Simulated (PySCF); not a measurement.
Structure from NMR data

Molecular formula: C$_{5}$H$_{10}$FNSi$_{2}$. Simulated spectra:

1H NMR (400 MHz, computed): δ 4.65 (m, 2H), 4.41 (m, 2H), 2.41 (m, 1H), 1.48 (m, 1H), 1.15 (m, 2H), 0.95 (m, 2H).

13C{1H} NMR (computed): δ 123.7 (C), 75.2 (C), 25.1 (CH2), 13.5 (CH2).

PySCF calculation with σ from GIAO-PBE0/pcSseg-1 and coordinates at the GFN2-xTB level; equivalent nuclei averaged, one computed conformer, no solvent model, non-relativistic.

Scale: TMS for 1H, 13C (reference shieldings calculated alike).

**Question.** Choose the structure that fits.
A. N#C[C@@]1(F)CCC[SiH2][SiH2]1
B. C[C@H]([SiH3])[SiH2]/C(C#N)=C\F
C. N#C[C@]1(F)CC[SiH2]C[SiH2]1
D. CC#C/C=C/N([SiH3])[SiH2]F
E. N#CC1(F)[SiH2]CCC[SiH2]1
F. C[SiH2][C@@H]([SiH3])/C(C#N)=C\F

**Answer.** E. 

- The formula gives 3 degrees of unsaturation (1 ring in the answer).
- 4 carbon signals for 5 carbons: some carbons are equivalent by symmetry or fast rotation.
- Carbon types of the structure: 2 × C, 3 × CH2, leaving 4 H on heteroatoms.
- δC 123.7: nitrile carbon; this is the usual window of a C≡N carbon, which has no attached hydrogen.
- δC 75.2: fully substituted sp3 carbon bonded to F and 2 Si, α to a nitrile; the inductive effect lowers its shielding.
- δC 25.1: sp3 CH2 in a ring; saturated and bonded to C and H only.
- δC 13.5: sp3 CH2 bonded to Si.
- δH 2.41, 1.48: hydrogen on an sp3 CH2 in a ring.

The others: CC#C/C=C/N([SiH3])[SiH2]F would give 5 carbon signals, not 4; N#C[C@]1(F)CC[SiH2]C[SiH2]1 would give 5 carbon signals, not 4; C[C@H]([SiH3])[SiH2]/C(C#N)=C\F would give 5 carbon signals, not 4; C[SiH2][C@@H]([SiH3])/C(C#N)=C\F would give 5 carbon signals, not 4; N#C[C@@]1(F)CCC[SiH2][SiH2]1 would give 5 carbon signals, not 4.

Splittings by 19F in the carbon and heteronuclear signals aren't shown, as no couplings were computed. Shifts are as computed. Against solution values, carbons near 30 ppm lie about +3 ppm off and those near 130 ppm about +5 ppm. Of 1211 compounds with measured shifts, 218 miss one by over three times the rms of a fit or turn the order of signals round; such compounds aren't used in these exercises. Multiplicities follow the n + 1 count of equivalent neighbours, as no J values were calculated; m marks all less simple cases, F and P coupling included.

Run times: 6 timed runs behind this (PBE0/pcSseg-1 NMR shielding; inputs of 19 atoms) needed 28 s to 2.3 min of wall time each (median 94 s), on one thread of various AMD EPYC and Intel Xeon processors. The hosts were shared with other jobs, which can slow a run.
